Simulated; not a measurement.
The gradient vanishes at this geometry of OSi2 (point group C2v).

```xyz
3

O      0.8443     0.0000     0.0000
Si    -0.4221     1.1727     0.0000
Si    -0.4221    -1.1727     0.0000
```
Charge 0, spin multiplicity 1.

Q: A frequency calculation with PBE-D3(BJ)/def2-TZVP, restricted follows. What does it show?

A: Minimum. Modes (cm⁻¹): 440, 605, 798. The finite-difference Hessian keeps the D3 coordination weights fixed. The multiplicity was held at 1; other spin states were not compared, and one may lie lower.
